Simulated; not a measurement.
Values are calculated unless marked as measured or tabulated.
Species: Sm3+. Configuration: [Xe] 4f5. Level of theory: Dirac Kohn-Sham, PBE, spin-unpolarised, spherical densities, point nucleus; open shells fill j = l - 1/2 first (a radial shooting solver on a logarithmic mesh with Libxc functionals).

Spin-orbit splittings of the eigenvalues, e(l+1/2) - e(l-1/2), with zeta = 2 splitting/(2l+1) and mean radii in bohr:

shell	occ.	splitting (eV)	zeta (eV)	<r> j=l-1/2	<r> j=l+1/2
2p	6	602.8	401.9	0.08073	0.08736
3p	6	122.0	81.37	0.2442	0.2569
3d	10	26.50	10.60	0.2286	0.2326
4p	6	26.90	17.93	0.5923	0.6210
4d	10	4.825	1.930	0.6621	0.6722
4f	5	0.5995	0.1713	0.9025	0.9128
5p	6	3.919	2.613	1.529	1.609
5d	0	0.3992	0.1597	2.193	2.226
6p	0	0.7363	0.4909	3.634	3.771

Time and hardware: the run behind this took 0.17 s of wall time on one thread of Arm Neoverse V2. The host was shared with other jobs.
